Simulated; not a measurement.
A set of 12 reactions (ligand exchange), with CCSD(T)/CBS values in kJ/mol:

```
                                                                  reaction     ΔE
          `[CH3][GeH]([NH2])[CH]=O` + HCl → `[CH3][GeH]([Cl])[CH]=O` + NH₃  -76.9
    `O=CN[SiH3]` + `[OH][Al]([F])[SH]` → `[F][Al]([SH])[O][SiH3]` + `NC=O`  -57.2
                   `BN(C)[SiH2]S` + `O[SiH2]O` → `O[SiH2]O[SiH2]S` + `BNC`  -80.5
                  `[NH2][Al]([NH2])[F]` + HBr → `[NH2][Al]([F])[Br]` + NH₃  -76.4
                                    `C=CCB(F)F` + HBr → `FB(F)Br` + `C=CC`  -55.9
                        `C=C[SiH2]I` + `O[SiH3]` → `C=C[SiH2]O[SiH3]` + HI  -19.2
    `C[S][Al]([OH])[SiH3]` + `OC(O)=S` → `OC(=S)O[SiH3]` + `C[S][AlH][OH]`  -85.9
                     `C[NH][SnH2][OH]` + CH₃NH₂ → `C[NH][SnH2][NH]C` + H₂O   24.9
                       `FC(F)=N[SiH3]` + `CCSS` → `CCSS[SiH3]` + `N=C(F)F`  -10.0
`[SiH3][O][Zn][O][SiH3]` + `OB(O)F` → `OB(F)O[SiH3]` + `[OH][Zn][O][SiH3]`   18.3
                 `[SiH3]OCS[SiH3]` + `CC=N` → `C/C=N\[SiH3]` + `OCS[SiH3]`   53.4
                     `[OH][Al]([F])[Cl]` + H₂S → `[F][Al]([SH])[Cl]` + H₂O   19.7
```

Gas-phase electronic energies from the program, PBE0-D4/def2-TZVP geometries. CBS: MP2 limit from def2 TZ/QZ plus the TZ coupled-cluster correction, frozen cores. This one scheme is used for every species. DFT in def2-TZVPP. B3LYP here is the variant with VWN-RPA as its local correlation; programs differ in this. def2 core potentials past Kr. For Br, Ge, I, Sn outer-core shells are correlated without core-valence functions, which leaves a few kJ/mol of doubt a bond. Scalar relativity is left out up to krypton. Each species was taken in one conformer, which may not be the lowest.

(1) Give the mean, mean absolute and largest difference (level minus CCSD(T)/CBS, kJ/mol) for: PBE-D4, r2SCAN-D4, PBE0-D4, B3LYP-D4, ωB97M-V, B2PLYP, PBE, r2SCAN, PBE0, HF/def2-TZVPP, MP2/def2-TZVPP, CCSD(T)/def2-TZVPP, HF/def2-QZVPP, MP2/CBS(def2). (Best estimate.)

The largest T1 diagnostic in the set is 0.016, for `[OH][Zn][O][SiH3]` (customary mark 0.02).

CCSD(T)/CBS is a level of theory with its own doubt, and the functionals carry their triple-zeta basis error, so these figures describe this set and don't rank the functionals.

Results:

(1) The program gave:
```tsv
level	mean	mean absolute	largest
PBE-D4	0.9	6.9	24.3
r2SCAN-D4	-0.5	3.7	8.3
PBE0-D4	0.0	4.6	17.8
B3LYP-D4	-0.8	4.4	-8.3
ωB97M-V	-0.1	2.6	6.0
B2PLYP	0.4	4.5	10.7
PBE	1.9	7.2	25.1
r2SCAN	-0.3	4.1	10.3
PBE0	0.9	5.1	18.1
HF/def2-TZVPP	-1.9	12.1	-19.9
MP2/def2-TZVPP	-0.3	2.2	-8.2
CCSD(T)/def2-TZVPP	1.0	2.4	-7.7
HF/def2-QZVPP	-2.0	12.8	-21.1
MP2/CBS(def2)	-1.3	3.2	-10.0
```

Wall-clock times of runs on species here (2 to 15 atoms): PBE-D4/def2-TZVPP single point (45 runs), 0.2 to 12 s each on 2 to 4 threads, plus one NVIDIA H100 GPU for 2 of the runs; r2SCAN-D4/def2-TZVPP single point (45 runs), 0.45 to 15 s each on 2 to 4 threads, plus one NVIDIA H100 GPU for 2 of the runs; MP2/def2-QZVPP single point (34 runs), 4.3 to 72 s each on 2 to 4 threads, plus one NVIDIA H100 GPU for one of the runs; PBE0-D4/def2-TZVP vibrational analysis (38 runs), 0.8 s to 9.5 min each on 2 to 4 threads, plus one NVIDIA H100 GPU for one of the runs. They ran on various AMD EPYC, Arm Neoverse and Intel Xeon processors (where recorded). Some hosts and some GPUs were shared, and the program was a development build.
